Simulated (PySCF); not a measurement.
Löwdin shares of the frontier orbitals

C₄H₆F₄O.
Z-matrix (Å and degrees, GFN2-xTB geometry), rows numbered from 1:
```
O 
C   1  1.4001
C   2  1.5334  1  106.40
F   3  1.3547  2  111.59  1    85.91
F   3  1.3495  2  111.34  1  -156.03
C   2  1.5398  1  111.30  3   121.67
F   6  1.3831  2  106.93  1    54.02
C   6  1.5247  2  113.50  1   174.99
F   8  1.3684  6  110.88  2   -45.76
H   1  0.9666  2  108.84  3  -171.41
H   2  1.1024  1  111.10  3  -116.85
H   3  1.0988  2  110.65  1   -34.67
H   6  1.0967  2  110.61  1   -60.85
H   8  1.0944  6  109.90  2  -164.00
H   8  1.0934  6  110.58  2    73.32
```

Computed with PySCF 2.14.0, density-fitted response routines, TDDFT B3LYP/def2-SVPD, vertical, gas phase, core orbitals frozen in the response.

Kohn–Sham orbitals with the atoms that hold most of them (Löwdin shares over 4%, at most four atoms; ? is withheld):

```
orbital  ε (eV)                            atoms
 LUMO+2    0.73  H12 14%, C3 13%, F5 10%, O1 10%
 LUMO+1    0.52  C8 18%, H14 10%, H15 10%, F4 9%
   LUMO       ?                                ?
   HOMO   -8.48    O1 58%, C2 13%, C6 8%, H11 6%
 HOMO-1   -9.54                                ?
 HOMO-2   -9.76   F9 26%, F7 22%, C6 17%, C8 15%
 HOMO-3  -10.11  F9 49%, C8 19%, H14 10%, H15 8%
```

Give the leading atoms of the LUMO.

O1 (bonded to C and H) 30%; H10 (bonded to O) 17%; F7 (bonded to C) 14%; C6 (bonded to 2 C, F and H) 8%.

Give the leading atoms of the HOMO-1.

C2 (bonded to 2 C, O and H) 17%; C3 (bonded to C, 2 F and H) 15%; O1 (bonded to C and H) 13%; F4 (bonded to C) 12%. By element: carbon 32% or more, oxygen 13%, fluorine 12% or more.

What is the LUMO energy, and the HOMO–LUMO gap?

ε(LUMO) = 0.11 eV; the gap is 8.58 eV (0.3155 hartree).

How does S1 compare with the orbital gap of 8.58 eV?

S1 is at 7.39 eV (f = 0.0090), 1.19 eV below the gap, made of HOMO→LUMO (96%). 

Give energy, strength and leading configuration of S1, S2, S5 and S6, and follow the Löwdin shares of the leading atoms from the occupied to the empty orbital.

- S1 (7.39 eV, f 0.0090), HOMO→LUMO (96%): O1 58% → 30%, C2 13% → at most 9%, H10 at most 7% → 17%
- S2 (8.18 eV, f 0.0011), HOMO→LUMO+1 (88%): O1 58% → at most 9%, C2 13% → at most 9%, C8 at most 7% → 18%, H14 at most 7% → 10%
- S5 (8.66 eV, f 0.0008), HOMO-1→LUMO (92%): C2 17% → at most 9%, C3 15% → at most 9%, O1 13% → 30%, H10 at most 13% → 17%
- S6 (8.91 eV, f 0.0034), HOMO-2→LUMO (93%): F9 26% → at most 9%, F7 22% → 14%, O1 at most 15% → 30%, H10 at most 15% → 17%

Löwdin shares depend on the basis, the more so with diffuse functions.

One conformer stands for the species.

The TDDFT B3LYP/def2-SVPD run behind this (15 atoms in its input) took 56 s of wall time on one thread (processor not recorded).
